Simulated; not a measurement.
Two members of one family (Series SiMeX3), computed with an electronic-structure code in the gas phase. The two geometries come from different levels. Binding counts from free atoms in the multiplicity of their measured ground term, without zero-point energy. The structures are stationary points that may keep the symmetry of their start.

First: SiMe(OAc)3 (singlet, charge 0, PBE-D4/def2-SVP geometry).

```csv
atom,x (Å),y (Å),z (Å)
Si1,0.057,0.715,0.212
C2,-0.377,2.358,0.933
H3,0.523,2.843,1.363
H4,-1.128,2.216,1.733
H5,-0.792,3.008,0.139
O6,1.281,0.766,-0.984
C7,1.096,1.512,-2.111
C8,2.240,1.357,-3.080
O9,0.110,2.204,-2.283
H10,2.085,2.012,-3.954
H11,2.308,0.299,-3.404
H12,3.197,1.599,-2.577
O13,-1.221,-0.108,-0.564
C14,-2.195,-0.663,0.211
C15,-3.071,-1.602,-0.569
O16,-2.284,-0.422,1.402
H17,-3.949,-1.894,0.033
H18,-2.468,-2.501,-0.811
H19,-3.381,-1.145,-1.528
O20,0.777,-0.212,1.440
C21,0.816,-1.577,1.505
C22,1.393,-2.041,2.818
O23,0.411,-2.297,0.616
H24,1.541,-3.135,2.801
H25,0.689,-1.772,3.631
H26,2.345,-1.519,3.029
```

```json
{"level": "PBE-D4/def2-SVP", "HOMO (eV)": "-6.22", "LUMO (eV)": "-1.19", "gap (eV)": "5.02", "binding per atom (eV)": "4.80"}
{"level": "PBE-D4/def2-TZVP", "HOMO (eV)": "-6.41", "LUMO (eV)": "-1.38", "gap (eV)": "5.02", "binding per atom (eV)": "4.75"}
{"level": "r2SCAN-D4/def2-TZVP", "HOMO (eV)": "-6.76", "LUMO (eV)": "-1.11", "gap (eV)": "5.64", "binding per atom (eV)": "4.63"}
{"level": "PBE0-D4/def2-SVP", "HOMO (eV)": "-8.00", "LUMO (eV)": "-0.11", "gap (eV)": "7.88", "binding per atom (eV)": "4.67"}
{"level": "PBE0-D4/def2-TZVP", "HOMO (eV)": "-8.09", "LUMO (eV)": "-0.24", "gap (eV)": "7.84", "binding per atom (eV)": "4.62"}
```

Second: SiMe(NMe2)3 (singlet, charge 0, r2SCAN-D4/def2-SVP geometry).

| atom | x (Å) | y (Å) | z (Å) |
| --- | --- | --- | --- |
| Si1 | 0.432 | 0.194 | 0.202 |
| C2 | 2.012 | 0.902 | 0.936 |
| H3 | 2.561 | 1.508 | 0.196 |
| H4 | 2.689 | 0.103 | 1.279 |
| H5 | 1.797 | 1.550 | 1.802 |
| N6 | -0.440 | 1.452 | -0.629 |
| C7 | -1.161 | 1.243 | -1.862 |
| C8 | -0.692 | 2.736 | -0.018 |
| H9 | -2.263 | 1.286 | -1.725 |
| H10 | -0.914 | 0.257 | -2.285 |
| H11 | -0.902 | 2.011 | -2.620 |
| H12 | -0.102 | 2.855 | 0.903 |
| H13 | -0.423 | 3.572 | -0.697 |
| H14 | -1.761 | 2.874 | 0.255 |
| N15 | -0.561 | -0.454 | 1.477 |
| C16 | -2.003 | -0.368 | 1.483 |
| C17 | -0.027 | -1.327 | 2.496 |
| H18 | -2.490 | -1.352 | 1.304 |
| H19 | -2.346 | 0.324 | 0.699 |
| H20 | -2.383 | 0.006 | 2.456 |
| H21 | 1.074 | -1.337 | 2.466 |
| H22 | -0.329 | -1.002 | 3.512 |
| H23 | -0.369 | -2.379 | 2.379 |
| N24 | 0.832 | -1.073 | -0.926 |
| C25 | 1.835 | -0.897 | -1.950 |
| C26 | 0.055 | -2.281 | -1.075 |
| H27 | 2.553 | -1.742 | -1.970 |
| H28 | 2.413 | 0.025 | -1.778 |
| H29 | 1.395 | -0.823 | -2.969 |
| H30 | -0.675 | -2.367 | -0.256 |
| H31 | -0.505 | -2.314 | -2.035 |
| H32 | 0.699 | -3.184 | -1.050 |

Task: What does the change do? Estimate second minus first.

Result: 
```json
{"level": "PBE-D4/def2-SVP", "Δ HOMO (eV)": "1.77", "Δ LUMO (eV)": "1.72", "Δ gap (eV)": "-0.05", "Δ binding per atom (eV)": "-0.72"}
{"level": "PBE-D4/def2-TZVP", "Δ HOMO (eV)": "1.79", "Δ LUMO (eV)": "1.42", "Δ gap (eV)": "-0.38", "Δ binding per atom (eV)": "-0.70"}
{"level": "r2SCAN-D4/def2-TZVP", "Δ HOMO (eV)": "1.92", "Δ LUMO (eV)": "1.74", "Δ gap (eV)": "-0.18", "Δ binding per atom (eV)": "-0.66"}
{"level": "PBE0-D4/def2-SVP", "Δ HOMO (eV)": "2.23", "Δ LUMO (eV)": "1.49", "Δ gap (eV)": "-0.73", "Δ binding per atom (eV)": "-0.64"}
{"level": "PBE0-D4/def2-TZVP", "Δ HOMO (eV)": "2.19", "Δ LUMO (eV)": "1.07", "Δ gap (eV)": "-1.12", "Δ binding per atom (eV)": "-0.62"}
```

Wall time of the runs: PBE-D4/def2-SVP single point (4 runs, 26 to 32 atoms), 5.5 to 14 s each; PBE-D4/def2-TZVP single point (2 runs, 26 to 32 atoms), 14 to 15 s each; r2SCAN-D4/def2-TZVP single point (2 runs, 26 to 32 atoms), 22 to 28 s each; PBE0-D4/def2-SVP single point (6 runs, 26 to 32 atoms), 11 to 66 s each; PBE0-D4/def2-TZVP single point (2 runs, 26 to 32 atoms), 26 to 58 s each; PBE-D4/def2-SVP relaxation (26 atoms), 60 s; r2SCAN-D4/def2-SVP relaxation (32 atoms), 88 s. They ran on 4 threads of Arm Neoverse V1 or Arm Neoverse V2. Launch command: `dft run in.yaml --threads 4 --pin off --events-out ev --progress --plain --max-ram 6963MiB`. This isn't a like-for-like benchmark. The hosts were shared with other jobs. The program was a development build.
